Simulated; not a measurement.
Ideal-gas functions of AlFH₃NO₂Si (`O[Si]1(O)[NH][Al]1[F]`) at 400 K and 1 bar, from a frequency run at PBE0-D4/def2-TZVP.

Molar mass 123.1 g/mol, point group C1 (symmetry number 1), electronic degeneracy 1, moments of inertia 87.625, 408.029, 437.02 u Å². Harmonic wavenumbers (cm⁻¹, unscaled): 95, 161, 165, 229, 260, 295, 318, 347, 424, 620, 630, 817, 824, 839, 887, 933, 963, 999, 3555, 3900, 3921.

Use S(trans) = R[1.5 ln M + 2.5 ln T − 1.1517]; rotational temperatures θ = 24.2544 K / I; S(rot) = R[ln(√π/σ · √(T³/θAθBθC)) + 1.5]; for each mode x = 1.438777 ν̃/T, S = R[x/(eˣ − 1) − ln(1 − e⁻ˣ)] and H = RT x/(eˣ − 1); 1 cm⁻¹ = 0.0119627 kJ/mol; R = 8.31446 J/(mol·K).

Question: By hand: the entropy, in J/(mol·K).

Answer: Translation 175.0. Rotation: θ = 0.2768, 0.0594, 0.0555 K, giving 121.1. Vibration, mode by mode: 17.28, 12.97, 12.77, 10.16, 9.17, 8.20, 7.64, 6.99, 5.57, 3.18, 3.09, 1.82, 1.78, 1.71, 1.49, 1.30, 1.20, 1.08, 0.00, 0.00, 0.00, in all 107.4. Electronic 0.0. Sum 403.5 J/(mol·K).

Question: By hand: H − E and G − E in kJ/mol, counted from the electronic energy.

Answer: Zero-point energy ½ × 21182 × 0.0119627 = 126.7; thermal vibration 23.5; translation, rotation and pV give 4 RT = 13.3. H − E = 163.5 kJ/mol, and G − E = 163.5 − 400 × 403.5/1000 = 2.1 kJ/mol.

Vibration gives 27 % of the entropy, 17.3 J/(mol·K) of it from the mode under 150 cm⁻¹: soft modes count most, and the harmonic formula is weakest for them. The sum counts one conformer and one mirror image; others add a mixing term.

Wall times of runs on this molecule (9 atoms): PBE0-D4/def2-TZVP relaxation, 20 s; PBE0-D4/def2-TZVP vibrational analysis, 1.7 min. They ran on 4 threads of Intel Xeon Platinum 8581C. The hosts were shared, and the program was a development build.
